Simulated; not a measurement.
Fm4+, 96 electrons, occupied as [Rn] 5f10.

Calculated with a radial shooting solver on a logarithmic mesh with Libxc functionals: scalar-relativistic Kohn-Sham, PBE, spin-unpolarised, spherical densities, finite nucleus; Fermi nuclear charge, rms radius 5.89 fm (estimated from 0.836 A^(1/3) + 0.57 fm).

Energy parts (eV):
part                       energy
total                  -943947.77
kinetic                1153327.67
electron-nucleus      -2424942.87
Hartree                 342596.97
exchange-correlation    -14929.55

Orbitals (lengths in bohr, moments of r in powers of bohr; <r^-3> diverges for s and p1/2; r(max) is where P^2 peaks):
orbital  occ.  eigenvalue (eV)  <r^-3>    r(max)
1s          2        -142608.1       -  0.006920
2s          2        -27597.31       -   0.04225
2p          6        -22195.28   68330   0.03708
3s          2        -7184.993       -    0.1203
3p          6        -5713.422   17130    0.1253
3d         10        -4596.367    1750    0.1029
4s          2        -1951.328       -    0.2669
4p          6        -1472.238    4708    0.2895
4d         10        -1046.613   445.5    0.2919
4f         14        -616.2309   102.8    0.2496
5s          2        -485.2210       -    0.5430
5p          6        -331.3876    1219    0.6080
5d         10        -185.2930   97.41    0.6770
6s          2        -105.1349       -     1.128
6p          6         -67.5774   205.7     1.357
5f         10         -51.5573   12.71    0.8129
6d          0         -35.2890   10.01     1.819
7s          0         -34.2354       -     2.543

The highest occupied level is 5f at -51.557 eV. The electron density at the nucleus is 1.368e+07 e/bohr^3 (large components only).

The calculation behind this took 0.17 s on one thread of Arm Neoverse V2. The host was shared with other jobs, which can slow a run.
